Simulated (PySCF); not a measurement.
H3S (SMILES [SH3+]), charge +1, singlet, at a GFN2-xTB geometry.

Here is a job for PySCF.
```python
from pyscf import gto, scf, cc

mol = gto.M(
    atom='''
S     0.10558214   -0.00190789    0.04613646
H    -0.31822157    0.99705449   -0.76565970
H    -0.35082551   -0.98045104   -0.77282250
H    -1.02026722    0.01392277    0.80029891
''',
    basis='pcseg-1',
    charge=1,
    verbose=4,
)

mf = scf.RHF(mol)
mf.kernel()

mycc = cc.CCSD(mf)
mycc.kernel()
print('E(CCSD) = %.10f' % mycc.e_tot)
```

Problem. What does this run give for the T1 diagnostic, total energy, SCF-reference HOMO-LUMO gap, nuclear repulsion energy?

Solution. 
```yaml
T1 diagnostic: 0.006
total_energy: -399.112272 Ha
SCF-reference HOMO-LUMO gap: 18.33 eV
nuclear_repulsion_energy: 19.5458 Eh
```
